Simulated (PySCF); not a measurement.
Geometry (Å), X unknown:
| atom | x | y | z |
| --- | --- | --- | --- |
| X1 | 0.01 | -0.01 | -0.46 |
| C2 | -0.03 | 0.01 | 1.89 |
| H3 | 0.96 | 0.25 | 2.32 |
| H4 | -0.33 | -0.97 | 2.31 |
| H5 | -0.74 | 0.76 | 2.28 |
| C6 | 0.02 | -0.01 | -2.47 |
| O7 | 0.02 | -0.01 | -3.63 |
| C8 | 2.05 | -0.01 | -0.32 |
| O9 | 3.20 | 0.00 | -0.20 |
| C10 | -2.04 | -0.02 | -0.33 |
| O11 | -3.19 | -0.03 | -0.22 |
| C12 | 0.00 | 2.03 | -0.33 |
| O13 | 0.00 | 3.18 | -0.22 |
| C14 | 0.01 | -2.05 | -0.34 |
| O15 | 0.01 | -3.20 | -0.23 |

Total charge -1, multiplicity 1, PBE0-D3(BJ)/def2-SVP geometry.

GIAO shieldings of the other atoms, PBE0, x2c-TZVPall-2c with free s on X and pcSseg-1 elsewhere, two-component X2C with screened spin–orbit coupling, gas phase (PySCF).

```
         atoms  spin-free (ppm)  with spin–orbit (ppm)
            O7            -64.3                  -68.0
O9/O11/O13/O15            -72.1                  -74.1
            C2            207.6                  220.3
            C6            -42.8                  -32.6
C8/C10/C12/C14            -44.2                  -35.0
      H3/H4/H5            32.27                  32.07
```

The difference holds spin–orbit coupling.

**Question.** What is X, and roughly what is its own shielding with spin–orbit coupling?

**Answer.** X is tungsten (W); σ = 8298 ppm at X1. The compound is `[CH3][W-](<-[C-]#[O+])(<-[C-]#[O+])(<-[C-]#[O+])(<-[C-]#[O+])<-[C-]#[O+]`, [C₆H₃O₅W]-.

Run times: of two timed runs behind this (inputs of 15 atoms), the shorter took 4.7 min of wall time and the longer 17 min, on one thread of Intel Xeon 6975P-C. The hosts were shared with other jobs, which can slow a run.
